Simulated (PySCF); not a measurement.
## Ions at one geometry of [Y(NCS)2]+

PySCF 2.14.0, RKS PBE0, Y def2-SVP with ECP28, N def2-SVP, C def2-SVP, S def2-SVP; non-relativistic Hamiltonian with scalar-relativistic core potentials where named; density fitting; no spin-orbit coupling; singlets restricted, open shells unrestricted. The geometry is relaxed for charge +1, singlet, vacuum:

```xyz
7

Y     0.0000    0.0000   -1.3935
N     1.7135    0.0000   -0.2576
C     2.6371    0.0000    0.5413
S     3.8224    0.0000    1.5462
N    -1.7135    0.0000   -0.2576
C    -2.6371    0.0000    0.5413
S    -3.8224    0.0000    1.5462
```

Energies count from the relaxed state; an electron taken off or put on is at rest in vacuum. Charges and spins are Mulliken's.

| state | energy (eV) | spin squared | charge on Y1 (e) | spin on Y1 (e) | dipole about the centre of mass (D) |
| --- | --- | --- | --- | --- | --- |
| charge +1, singlet, vacuum | 0.00 | 0.00 | 1.37 | 0.00 | 8.12 |
| charge +2, doublet, vacuum | 12.71 | 0.79 | 1.56 | -0.08 | 4.50 |

**Question.** What does the state charge 0, doublet, vacuum give?

**Answer.** energy (eV) -6.02, spin squared 0.75, charge on Y1 (e) 0.69, spin on Y1 (e) 1.03, dipole about the centre of mass (D) 3.82.

With an electron taken off (doublet) the charges change, summed by element, by Y +0.19 e, N +0.14 e, C +0.06 e, S +0.61 e. The vertical ionisation energy is 12.71 eV, against −ε(HOMO) = 11.07 eV of the relaxed state. The level lies 1.6 eV too high, as is usual for semilocal functionals and global hybrids, which keep a self-interaction error.

With an electron put on (doublet) the charges change, summed by element, by Y -0.68 e, N +0.06 e, C -0.03 e, S -0.35 e. The vertical electron affinity is 6.02 eV, against −ε(LUMO) = 7.19 eV of the relaxed state.

Open shells may have lower solutions than those found.

Time and hardware: 4 timed runs behind this (inputs of 7 atoms) took 7.2 to 94 s of wall time each, on 2 threads of Arm Neoverse V1. The hosts were shared, so the times are rough.
